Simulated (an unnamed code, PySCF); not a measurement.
Breaking the B1–Cl2 bond in BCl (multiplicity 1 held). Energies count from the point at 1.722 Å.


Restricted levels (R-, RO-) in cc, def2 and unpolarised 6-31G sets keep to the state of the molecule at rest. Unrestricted levels (U-) break spin symmetry where that is lower. Curves can end on different states.

Cores are frozen in the correlated methods. Rows in 3-21G carry no dispersion term and start afresh at each structure.

Run with the unnamed code; PySCF for 3-21G rows. Each number belongs to the level named beside it.

Question: One of these levels gives 149.44 kcal/mol for the energy at R = 6.886 Å. Which one is it?
A. R-HF/3-21G
B. R-CCSDT(Q)/cc-pV(T+d)Z
C. U-PBE/cc-pV(T+d)Z

Answer: A, R-HF/3-21G. The others give 116.10 (U-PBE/cc-pV(T+d)Z), 100.53 (R-CCSDT(Q)/cc-pV(T+d)Z). Restricted coupled cluster breaks down this far out (T1 = 0.36), so 100.53 reflects a failure of the method and is not the bond's true energy; nor is the R-HF value, whose closed-shell determinant ends largely ionic (dipole 26.9 D) instead of as neutral atoms.

Doubts at one or more of the structures used: a restricted determinant that unrestricted orbitals would lower (R-HF/3-21G, R-CCSDT(Q)/cc-pV(T+d)Z); a spin-contaminated determinant (U-PBE/cc-pV(T+d)Z); other coupled-cluster roots lie near (R-CCSDT(Q)/cc-pV(T+d)Z); T1 above 0.05 (R-CCSDT(Q)/cc-pV(T+d)Z).
